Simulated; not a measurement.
Reaction (formal loss of a carbene): `CCCCC(=O)CC` → `CCCC(=O)CC` + `[CH2]` (triplet)

Calculated with an electronic-structure code (gas phase, PBE0-D4/def2-TZVP geometries, no zero-point term in ΔE). CCSD(T)/CBS adds triple-zeta CCSD(T) − MP2 to the extrapolated MP2 energy (def2 sets, frozen cores). This one scheme is used for every species. Functionals use def2-TZVPP. Triplets are unrestricted, without spin–orbit coupling. One conformer a species, not always the lowest.

```
           level  ΔE (eV)
       r2SCAN-D4     4.22
    CAM-B3LYP-D4     4.44
    MP2/def2-SVP     4.40
CCSD(T)/def2-SVP     4.30
```

What does CCSD(T)/CBS give? (Best estimate.)

The program gave: +4.49 eV. The listed levels differ from it by -0.27, -0.05, -0.09, -0.19 eV.

Largest T1 diagnostic among the species: 0.012.

The D4 term adds +0.11 eV with B3LYP and +0.06 eV with PBE0; it sums over pairs of atoms, weighted by their polarisabilities, and B3LYP, whose exchange is more repulsive, gets the larger term. From BLYP to BHLYP (50 % exact exchange), in def2-TZVPP and without D4, ΔE moves by −0.05 eV. At CCSD(T), def2-SVP lies −0.19 eV from the extrapolated value and def2-TZVPP −0.12 eV.

CCSD(T)/CBS has its own doubt, a few kJ/mol and more with outer-core shells, so smaller differences from it don't rank the levels.

B3LYP here is the variant with VWN-RPA as its local correlation; programs differ in this.

Wall times of runs on species here (3 to 22 atoms): PBE0-D4/def2-TZVP vibrational analysis, 1.9 s on 2 threads; CCSD(T)/def2-TZVPP single point (3 runs), 1 to 36 s each on 2 threads, plus one NVIDIA H100 GPU for 2 of the runs. The processor was AMD EPYC 7R13. The hosts and some GPUs were shared with other jobs. The program was a development build.
